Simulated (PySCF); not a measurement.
Compound: C2H4BBrF2.
SMILES with atom numbers: `[F:1][B:2]([F:3])[CH2:4][CH2:5][Br:6]` (hydrogens: H7, H8 on C4; H9, H10 on C5)

Method: PBE0-D3(BJ)/def2-SVP geometry optimisation, gas phase (PySCF 2.14.0); density fitting, grid level 1; the optimiser is geomeTRIC in internal coordinates, started from a GFN2-xTB structure with every atom displaced at random (about 0.01 Å).

Geometry at step 1:
```
atom  x, y, z in Å
F1      1.4117   -0.2552   -1.7786
B2      1.4348    0.2397   -0.5634
F3      2.5606    0.7664   -0.1153
C4      0.1928    0.2832    0.3971
C5     -1.0807   -0.4420    0.0041
Br6    -2.4575   -0.2276    1.3449
H7      0.5461   -0.0726    1.3786
H8     -0.0147    1.3549    0.5757
H9     -0.9232   -1.5268   -0.1154
H10    -1.4625   -0.0486   -0.9544
```

Question: What forces act on the atoms?

Answer: 
```csv
atom,Fx (eV/Å),Fy (eV/Å),Fz (eV/Å)
F1,0.115,-0.062,-0.201
B2,-0.364,0.200,0.542
F3,0.138,-0.091,-0.277
C4,-0.055,-0.103,0.136
C5,0.518,0.076,-0.507
Br6,-0.162,-0.010,0.000
H7,0.031,-0.046,0.071
H8,-0.031,-0.006,-0.055
H9,-0.037,0.148,0.056
H10,-0.154,-0.108,0.235
```

The largest, 0.73 eV/Å, acts on C5; the rms over all components is 0.212 eV/Å. The forces sum to zero within rounding, as they must for an isolated molecule in no field.

Question: Give the force on C5 in Eh/bohr and in nN.

Answer: 0.729 eV/Å ÷ 51.422 = 0.01417 Eh/bohr, and 0.729 eV/Å × 1.602 = 1.17 nN.

Question: How far is this geometry from the end of the optimisation?

Answer: 0.040 eV above it, and 0.075 Å rms away after alignment. The bonds farthest from their final lengths, with half the difference of the two atoms' forces along the bond (positive lengthens):

```tsv
bond	now (Å)	final (Å)	force along bond (eV/Å)
C5–Br6	1.934	1.948	+0.41
F1–B2	1.312	1.321	+0.39
C5–H10	1.104	1.098	-0.24
C4–C5	1.517	1.511	-0.20
C5–H9	1.103	1.098	-0.11
B2–C4	1.571	1.567	-0.25
```

The angle farthest from its final value is B2–C4–C5, 119.5° against 114.6°.

What follows is the cost of the whole optimisation. On an Arm Neoverse V2 with one thread, on a shared host, this took 35 s of wall time and 0.47 GiB of memory at its peak.
